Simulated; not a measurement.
Geometry optimisation of CH₃NOSn⁺, that is Sn(NCO)H3 with one electron fewer.

```yaml
crystal:
  periodic: [false, false, false]
  atoms:
    - {symbol: Sn, position_ang: [-0.018132, 0.019009, -1.162572]}
    - {symbol: N, position_ang: [-0.180483, 0.261197, 0.848848]}
    - {symbol: C, position_ang: [0.005336, 0.004002, 2.010700]}
    - {symbol: O, position_ang: [0.154810, -0.201351, 3.160786]}
    - {symbol: H, position_ang: [1.652545, -0.017931, -1.512961]}
    - {symbol: H, position_ang: [-0.805696, 1.383009, -1.810891]}
    - {symbol: H, position_ang: [-0.808389, -1.447944, -1.533901]}
basis:
  gaussian: {orbitals: def2-SVP}
total_charge: 1
magnetization: {spin_polarized: true, initial_magnetization: 1}
hamiltonian: {xc: r2scan, dispersion: d4}
scf: {omitted_lower_state_checks: [starts]}
output: {orbitals: {seedname: orbitals}}
relax: {f_tol: 0.02, max_steps: 100}
```

```sh
$ dft run in.yaml --threads 2 --pin off --events-out ev --progress --plain --max-ram 32768MiB --backend cpu
```

Output, abridged:

```
Functional definition: r2SCAN
mean field -10440.08631910 eV, -383.6660956824 hartree, gradient 1.5e-6 eV, S^2 0.767053; 0 other end points of the search recorded, 0 dependent functions left out
relax step   1: F+E_penalty+E_count = -10440.11243828 eV  Δ(F+E_penalty+E_count) = +0.000e0 eV  max|allowed force component| = 2.643e0 eV/Å  Δτ_max = 0.0000 Å  (60 SCF iters, accepted)
mean field -10440.22233684 eV, -383.6710942420 hartree, gradient 6.5e-6 eV, S^2 0.766761; 0 other end points of the search recorded, 0 dependent functions left out
relax step   2: F+E_penalty+E_count = -10440.24843790 eV  Δ(F+E_penalty+E_count) = -1.360e-1 eV  max|allowed force component| = 6.618e-1 eV/Å  Δτ_max = 0.1979 Å  (69 SCF iters, accepted)
mean field -10440.28896406 eV, -383.6735427470 hartree, gradient 7.5e-6 eV, S^2 0.766822; 0 other end points of the search recorded, 0 dependent functions left out
relax step   3: F+E_penalty+E_count = -10440.31485169 eV  Δ(F+E_penalty+E_count) = -6.641e-2 eV  max|allowed force component| = 3.065e-1 eV/Å  Δτ_max = 0.1059 Å  (67 SCF iters, accepted)
mean field -10440.29908499 eV, -383.6739146845 hartree, gradient 2.2e-7 eV, S^2 0.767665; 0 other end points of the search recorded, 0 dependent functions left out
relax step   4: F+E_penalty+E_count = -10440.32483763 eV  Δ(F+E_penalty+E_count) = -9.986e-3 eV  max|allowed force component| = 1.193e0 eV/Å  Δτ_max = 0.1589 Å  (123 SCF iters, accepted)
mean field -10440.29846262 eV, -383.6738918127 hartree, gradient 8.3e-8 eV, S^2 0.767881; 0 other end points of the search recorded, 0 dependent functions left out
relax step   5: F+E_penalty+E_count = -10440.32409744 eV  Δ(F+E_penalty+E_count) = +7.402e-4 eV  max|allowed force component| = 8.801e-1 eV/Å  Δτ_max = 0.0642 Å  (110 SCF iters, rejected (line search))
mean field -10440.30955527 eV, -383.6742994600 hartree, gradient 3.8e-7 eV, S^2 0.767269; 0 other end points of the search recorded, 0 dependent functions left out
relax step   6: F+E_penalty+E_count = -10440.33528949 eV  Δ(F+E_penalty+E_count) = -1.045e-2 eV  max|allowed force component| = 2.664e-1 eV/Å  Δτ_max = 0.0311 Å  (104 SCF iters, accepted)
mean field -10440.31084946 eV, -383.6743470209 hartree, gradient 6.9e-6 eV, S^2 0.767226; 0 other end points of the search recorded, 0 dependent functions left out
relax step   7: F+E_penalty+E_count = -10440.33657537 eV  Δ(F+E_penalty+E_count) = -1.286e-3 eV  max|allowed force component| = 1.880e-1 eV/Å  Δτ_max = 0.0212 Å  (60 SCF iters, accepted)
mean field -10440.31188287 eV, -383.6743849979 hartree, gradient 9.5e-6 eV, S^2 0.767289; 0 other end points of the search recorded, 0 dependent functions left out
relax step   8: F+E_penalty+E_count = -10440.33759520 eV  Δ(F+E_penalty+E_count) = -1.020e-3 eV  max|allowed force component| = 8.168e-2 eV/Å  Δτ_max = 0.0258 Å  (61 SCF iters, accepted)
mean field -10440.31216314 eV, -383.6743952976 hartree, gradient 6.0e-6 eV, S^2 0.767133; 0 other end points of the search recorded, 0 dependent functions left out
relax step   9: F+E_penalty+E_count = -10440.33790836 eV  Δ(F+E_penalty+E_count) = -3.132e-4 eV  max|allowed force component| = 1.631e-1 eV/Å  Δτ_max = 0.0162 Å  (64 SCF iters, accepted)
mean field -10440.31287623 eV, -383.6744215031 hartree, gradient 5.0e-7 eV, S^2 0.767273; 0 other end points of the search recorded, 0 dependent functions left out
relax step  10: F+E_penalty+E_count = -10440.33858273 eV  Δ(F+E_penalty+E_count) = -6.744e-4 eV  max|allowed force component| = 1.022e-1 eV/Å  Δτ_max = 0.0209 Å  (103 SCF iters, accepted)
mean field -10440.31327757 eV, -383.6744362521 hartree, gradient 7.3e-6 eV, S^2 0.767345; 0 other end points of the search recorded, 0 dependent functions left out
relax step  11: F+E_penalty+E_count = -10440.33898458 eV  Δ(F+E_penalty+E_count) = -4.019e-4 eV  max|allowed force component| = 1.145e-1 eV/Å  Δτ_max = 0.0264 Å  (62 SCF iters, accepted)
mean field -10440.31363134 eV, -383.6744492529 hartree, gradient 7.3e-6 eV, S^2 0.767312; 0 other end points of the search recorded, 0 dependent functions left out
relax step  12: F+E_penalty+E_count = -10440.33933641 eV  Δ(F+E_penalty+E_count) = -3.518e-4 eV  max|allowed force component| = 1.015e-1 eV/Å  Δτ_max = 0.0133 Å  (61 SCF iters, accepted)
mean field -10440.31390579 eV, -383.6744593390 hartree, gradient 9.2e-6 eV, S^2 0.767250; 0 other end points of the search recorded, 0 dependent functions left out
relax step  13: F+E_penalty+E_count = -10440.33961596 eV  Δ(F+E_penalty+E_count) = -2.796e-4 eV  max|allowed force component| = 6.367e-2 eV/Å  Δτ_max = 0.0185 Å  (62 SCF iters, accepted)
mean field -10440.31403520 eV, -383.6744640945 hartree, gradient 1.5e-7 eV, S^2 0.767219; 0 other end points of the search recorded, 0 dependent functions left out
relax step  14: F+E_penalty+E_count = -10440.33974835 eV  Δ(F+E_penalty+E_count) = -1.324e-4 eV  max|allowed force component| = 2.657e-2 eV/Å  Δτ_max = 0.0184 Å  (109 SCF iters, accepted)
mean field -10440.31408759 eV, -383.6744660200 hartree, gradient 2.0e-7 eV, S^2 0.767191; 0 other end points of the search recorded, 0 dependent functions left out
relax step  15: F+E_penalty+E_count = -10440.33980186 eV  Δ(F+E_penalty+E_count) = -5.351e-5 eV  max|allowed force component| = 3.195e-2 eV/Å  Δτ_max = 0.0138 Å  (106 SCF iters, accepted)
mean field -10440.31410024 eV, -383.6744664849 hartree, gradient 1.9e-7 eV, S^2 0.767195; 0 other end points of the search recorded, 0 dependent functions left out
relax step  16: F+E_penalty+E_count = -10440.33981541 eV  Δ(F+E_penalty+E_count) = -1.354e-5 eV  max|allowed force component| = 1.496e-2 eV/Å  Δτ_max = 0.0016 Å  (97 SCF iters, accepted)
mean field -10440.31410024 eV, -383.6744664849 hartree, gradient 1.9e-7 eV, S^2 0.767195; 0 other end points of the search recorded, 0 dependent functions left out
Total energy: -10440.33982771 eV, -383.6754119520 hartree
Atom 0 at     0.031500     0.055966    -1.347099 Å, force     0.002541    -0.000795    -0.001421 eV/Å
Atom 1 at     0.032648     0.057654     0.820806 Å, force    -0.000482    -0.002995     0.014174 eV/Å
Atom 2 at    -0.008443    -0.015115     2.041416 Å, force     0.000223     0.004867    -0.014956 eV/Å
Atom 3 at    -0.044561    -0.078294     3.203977 Å, force     0.000240    -0.002024     0.001919 eV/Å
Atom 4 at     1.693282    -0.028902    -1.651334 Å, force    -0.000833    -0.000589     0.000532 eV/Å
Atom 5 at    -0.888405     1.442251    -1.651178 Å, force    -0.001696     0.000204    -0.000119 eV/Å
Atom 6 at    -0.816030    -1.433568    -1.416579 Å, force     0.000007     0.001332    -0.000130 eV/Å
Dipole moment:    -0.007261    -0.012884     0.038986 e Å
Checks for a lower state left out: starts
```

Hardware: 2 threads of AMD EPYC 7R13 on a shared host. Wall time 2 min.

In the def2 sets Sn takes a core potential; there is no spin–orbit coupling.
